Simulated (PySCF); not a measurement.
All of these have the formula C4H4O2Si. Theory: TDDFT B3LYP/def2-SVPD, vertical, gas phase, core orbitals frozen in the response (PySCF). Geometries: GFN2-xTB; one conformer of each isolated species. Triplets are in the Tamm–Dancoff approximation.

A. `O=CC1=C[SiH2]C1=O`
B. `O1[SiH](OC=C1)C#C`
C. `C#CC#C[SiH](O)O`
D. `C#C[Si](O)(O)C#C`

Lowest singlet levels (six at most, fewer where fewer were computed) with oscillator strengths:

1. 216 nm (f 0.000); 208 nm (f 0.000); 205 nm (f 0.000); 202 nm (f 0.000); 197 nm (f 0.002); 196 nm (f 0.001); T1 4.92 eV
2. 278 nm (f 0.000); 269 nm (f 0.000); 268 nm (f 0.000); 189 nm (f 0.002); 187 nm (f 0.393); 186 nm (f 0.094); T1 3.65 eV
3. 301 nm (f 0.000); 270 nm (f 0.003); 213 nm (f 0.014); 210 nm (f 0.001); 200 nm (f 0.003); 198 nm (f 0.065); T1 3.97 eV
4. 500 nm (f 0.000); 370 nm (f 0.002); 330 nm (f 0.001); 248 nm (f 0.000); 245 nm (f 0.002); 226 nm (f 0.234); T1 2.22 eV

Problem. Which spectrum belongs to which structure?

Solution. 1 = D, 2 = C, 3 = B, 4 = A.
- A: S1 at 2.48 eV, HOMO→LUMO (97%); Löwdin shares by element: HOMO oxygen 52%, carbon 15% or more, silicon 12% (atoms not listed hold the other 20%); LUMO carbon 66% or more, oxygen 15% or more (atoms not listed hold the other 19%); HOMO -6.87 and LUMO -3.18 eV; point group Cs, 2 of its 6 listed states under f = 0.0005.
- B: S1 at 4.12 eV, HOMO→LUMO (100%); Löwdin shares by element: HOMO carbon 54% or more, oxygen 36%; LUMO carbon 53% or more, silicon 23%, oxygen 6% or more (atoms not listed hold the other 18%); HOMO -6.07 and LUMO -1.06 eV; point group Cs, 1 of its 6 listed states under f = 0.0005.
- C: S1 at 4.47 eV, HOMO→LUMO (62%), HOMO-1→LUMO+1 (16%), HOMO-1→LUMO (13%); Löwdin shares by element: HOMO (one of a set within 0.03 eV) carbon 92%; LUMO carbon 76% (atoms not listed hold the other 24%); HOMO -7.47 and LUMO -1.55 eV.
- D: S1 at 5.74 eV, HOMO→LUMO (91%); Löwdin shares by element: HOMO carbon 92%; LUMO carbon 47% or more, silicon 15% (atoms not listed hold the other 38%); HOMO -7.98 and LUMO -0.90 eV.

Timing: 4 timed runs behind this (TDDFT B3LYP/def2-SVPD; inputs of 11 atoms) took 41 to 51 s of wall time each, on one thread of AMD EPYC or Arm Neoverse N1. The hosts were shared, so the times are rough.
